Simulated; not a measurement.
Hs2+, 106 electrons, occupied as [Rn] 5f13 6d6 7s1 (not the ground configuration).

All-electron calculation, Dirac Kohn-Sham, PBEsol, spin-unpolarised, spherical densities, finite nucleus; open shells are shared between the two j in proportion to 2j + 1; Fermi nuclear charge, rms radius 5.97 fm (estimated from 0.836 A^(1/3) + 0.57 fm). Program: a radial shooting solver on a logarithmic mesh with Libxc functionals.

Energy parts (hartree):
total: -42848.9221
kinetic: 58819.4769
electron-nucleus: -116407.0284
Hartree: 15380.4417
exchange-correlation: -641.8124

Orbitals (lengths in bohr, moments of r in powers of bohr; <r^-3> diverges for s and p1/2; r(90%) holds 90 % of the orbital's charge):
orbital,occ.,eigenvalue (hartree),<r^2>,r(90%),<1/r>,<r^-3>
1s1/2,2,-6374.071,0.0001602,0.0199,169.8,-
2s1/2,2,-1272.981,0.002290,0.0695,44.89,-
2p1/2,2,-1238.220,0.001498,0.0590,45.28,-
2p3/2,4,-913.8280,0.002647,0.0759,27.52,64330
3s1/2,2,-338.0372,0.01504,0.169,15.88,-
3p1/2,2,-321.2134,0.01320,0.161,15.89,-
3p3/2,4,-243.4535,0.01917,0.193,11.16,17170
3d3/2,4,-217.0106,0.01409,0.171,11.06,3104
3d5/2,6,-203.1129,0.01562,0.179,10.30,2132
4s1/2,2,-95.01010,0.06784,0.351,6.783,-
4p1/2,2,-86.88916,0.06609,0.349,6.698,-
4p3/2,4,-65.06358,0.09058,0.407,5.085,4941
4d3/2,4,-52.35691,0.08660,0.405,4.917,867.7
4d5/2,6,-48.69656,0.09371,0.420,4.647,575.6
4f5/2,6,-31.97981,0.08148,0.405,4.428,154.6
4f7/2,8,-30.91972,0.08464,0.412,4.327,141.0
5s1/2,2,-24.28170,0.2664,0.687,3.122,-
5p1/2,2,-20.73338,0.2784,0.706,3.018,-
5p3/2,4,-14.65849,0.3796,0.824,2.392,1368
5d3/2,4,-9.47213,0.4367,0.896,2.185,213.8
5d5/2,6,-8.59139,0.4742,0.934,2.074,138.8
6s1/2,2,-4.69027,1.157,1.44,1.362,-
6p1/2,2,-3.47799,1.350,1.56,1.249,-
5f5/2,5.57143,-2.58822,0.7145,1.19,1.671,25.78
5f7/2,7.42857,-2.41799,0.7508,1.22,1.627,23.03
6p3/2,4,-2.30505,1.994,1.91,0.9801,246.5
6d3/2,2.4,-0.95452,3.585,2.64,0.7263,23.13
7s1/2,1,-0.89802,6.700,3.50,0.5217,-
6d5/2,3.6,-0.86284,4.052,2.81,0.6793,14.11

The highest occupied level is 6d5/2 at -23.479 eV. The density falls to 0.001 e/bohr^3 at r = 3.96 bohr. Summed over all electrons, <r^2> = 62.65 bohr^2, which gives a Langevin (diamagnetic) susceptibility term of -49.6 x 10^-6 cm^3/mol. The electron density at the nucleus is 2.456e+07 e/bohr^3.

The calculation behind this took 0.19 s of wall time on one thread of Arm Neoverse V2. The host was shared, so the time is rough.
